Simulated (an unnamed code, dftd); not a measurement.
Species: C$_{3}$H$_{5}$Cl, charge 0, singlet. C3H5Cl (SMILES CC(=C)Cl).
B3LYP-D3(BJ)/def2-TZVP minimum from the unnamed code:
```xyz
9

C      0.9880    -0.9675     0.9154
C     -0.0105    -0.3385     0.3153
C     -1.4675    -0.5820     0.5216
Cl     0.3336     0.9251    -0.8573
H      2.0220    -0.7327     0.7111
H      0.7736    -1.7450     1.6368
H     -1.9639     0.3254     0.8715
H     -1.6170    -1.3728     1.2565
H     -1.9458    -0.8738    -0.4155
```

Quantity: enthalpy of formation at 298 K (by atomisation, with harmonic B3LYP-D3(BJ) thermal terms and the atoms' measured values of the G2/97 table; no spin-orbit terms), in kcal/mol. UHF or UKS for unpaired electrons; spin-orbit terms are left out. Correlated methods leave the cores frozen. Rows without X2C or -DK are non-relativistic. CBS(X,Y): correlation extrapolated as X^-3, Hartree-Fock from the larger set. A bracket is a step between two methods taken in the basis named. Functionals run without relativity, which enters their misses. Double hybrids freeze cores in their MP2 part. 'core' is core correlation in cc-pwCVTZ (1s frozen past Ne), 'X2C' scalar relativity in cc-pVTZ-DK, both at CCSD(T). For partners of very few electrons the exact lower level stands in for a higher one.

Measured: -5.0 kcal/mol, -21.0 kJ/mol (CRC Handbook, as tabulated in the package chemicals); atomic spin-orbit terms, which the calculations lack, would raise the computed values.

```json
[
 {"level": "PBE-D3(BJ)/def2-TZVPD", "program": "unnamed code + dftd3", "enthalpy of formation at 298 K (kcal/mol)": "-26.6", "error against that value": "-21.6"},
 {"level": "PBE/def2-TZVPD", "program": "unnamed code", "enthalpy of formation at 298 K (kcal/mol)": "-22.5", "error against that value": "-17.5"},
 {"level": "r2SCAN/def2-TZVPD", "program": "unnamed code", "enthalpy of formation at 298 K (kcal/mol)": "-6.6", "error against that value": "-1.6"},
 {"level": "r2SCANh/def2-TZVPD", "program": "unnamed code", "enthalpy of formation at 298 K (kcal/mol)": "-2.0", "error against that value": "3.0"},
 {"level": "CAM-B3LYP-D3(BJ)/def2-TZVPD", "program": "unnamed code + dftd3", "enthalpy of formation at 298 K (kcal/mol)": "-5.2", "error against that value": "-0.2"},
 {"level": "B2PLYP-D3(BJ)/def2-TZVPD", "program": "unnamed code + dftd3", "enthalpy of formation at 298 K (kcal/mol)": "2.8", "error against that value": "7.8"},
 {"level": "B2GP-PLYP/def2-TZVPD", "program": "unnamed code", "enthalpy of formation at 298 K (kcal/mol)": "7.6", "error against that value": "12.6"},
 {"level": "MP2/cc-pV(D+d)Z", "program": "unnamed code", "enthalpy of formation at 298 K (kcal/mol)": "44.2", "error against that value": "49.2"},
 {"level": "MP2/cc-pV(T+d)Z", "program": "unnamed code", "enthalpy of formation at 298 K (kcal/mol)": "3.1", "error against that value": "8.1"},
 {"level": "MP2/CBS(cc-pV(T+d)Z,cc-pV(Q+d)Z)", "program": "unnamed code", "enthalpy of formation at 298 K (kcal/mol)": "-17.7", "error against that value": "-12.7"},
 {"level": "CCSD/cc-pV(Q+d)Z", "program": "unnamed code", "enthalpy of formation at 298 K (kcal/mol)": "18.8", "error against that value": "23.8"},
 {"level": "CCSDT(Q)/cc-pV(D+d)Z", "program": "unnamed code", "enthalpy of formation at 298 K (kcal/mol)": "55.9", "error against that value": "60.9"},
 {"level": "CCSD(T)/CBS(cc-pV(T+d)Z,cc-pV(Q+d)Z) + [CCSDT(Q) - CCSD(T)]/cc-pV(D+d)Z + core + X2C", "program": "unnamed code", "enthalpy of formation at 298 K (kcal/mol)": "-6.7", "error against that value": "-1.7"}
]
```
